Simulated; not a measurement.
C3H9BO can be A, `CBCOC`, or B, `CCB(C)O`.

Computed with an electronic-structure code on PBE0-D4/def2-TZVP structures; ΔE is electronic, products minus reactants. CCSD(T)/CBS adds triple-zeta CCSD(T) − MP2 to the extrapolated MP2 energy (def2 sets, frozen cores). Functionals use def2-TZVPP. B3LYP here is the variant with VWN-RPA as its local correlation; programs differ in this. Each species was taken in one conformer, which may not be the lowest.

Question: Which is lower in electronic energy at CCSD(T)/CBS, and by how much? (An estimate is asked.)

Answer: Computed: B, by 65.8 kcal/mol.

Question: Give E(B) − E(A) in kcal/mol with B2PLYP, HF/def2-TZVPP, MP2/def2-TZVPP, PBE0-D4, B3LYP, B3LYP-D4, r2SCAN-D4. (Best estimate.)

Answer: Computed: B2PLYP -64.1, HF/def2-TZVPP -61.2, MP2/def2-TZVPP -67.5, PBE0-D4 -64.2, B3LYP -62.3, B3LYP-D4 -62.8, r2SCAN-D4 -64.6. None reverses the order clearly.

Largest T1 diagnostic: 0.011.

In def2-TZVPP, CCSD(T) changes the Hartree–Fock value by −4.1 kcal/mol (the triples alone add −0.3 kcal/mol) and MP2 changes it by −6.3 kcal/mol. From PBE to PBE0 (25 % exact exchange), in def2-TZVPP and without D4, E(B) − E(A) moves by −1.1 kcal/mol.

Wall-clock times of runs on species here (14 atoms): PBE0-D4/def2-TZVPP single point (2 runs), 2.4 to 3 s each; CCSD(T)/def2-TZVPP single point (2 runs), 3.1 to 4.1 min each. They ran on 4 threads of Arm Neoverse V2. The hosts were shared with other jobs. The program was a development build.
